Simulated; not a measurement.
All-electron atom: Au IV in [Kr] 4d10 4f14 5s1.75 5p6 5d8 6s0.25 (fractional occupations, a model configuration). All-electron calculation, scalar-relativistic Kohn-Sham, PW91, spin-polarised, spherical densities, finite nucleus; open shells are filled with parallel spins first (spin-orbit coupling, left out, can overturn this in heavy ions); Fermi nuclear charge, rms radius 5.4371 fm. Program: a radial shooting solver on a logarithmic mesh with Libxc functionals.

Normalised radial functions P(r) = r R(r), r in bohr:

r	5p up
0.001823	0.0065
0.002471	0.0107
0.003349	0.0176
0.004538	0.0287
0.006151	0.0462
0.008336	0.0729
0.01121	0.1105
0.01519	0.1624
0.02058	0.2239
0.0279	0.2797
0.03781	0.2970
0.05124	0.2283
0.06945	0.0385
0.09337	-0.2257
0.1265	-0.4144
0.1715	-0.2905
0.2324	0.1770
0.315	0.5929
0.4269	0.4249
0.574	-0.2989
0.7779	-0.9992
1.054	-1.1103
1.429	-0.7205
1.936	-0.2891
2.624	-0.0674
3.528	-0.0085
4.782	-0.0004
6.48	0.0000
8.783	0.0000

5p up: eigenvalue -98.018 eV, 3 radial nodes at r = 0.0727, 0.210, 0.515 bohr, <r> = 1.06 bohr, 90 % of the charge inside 1.53 bohr.

Timing: the run behind this took 0.26 s (wall time) on one thread (processor not recorded).
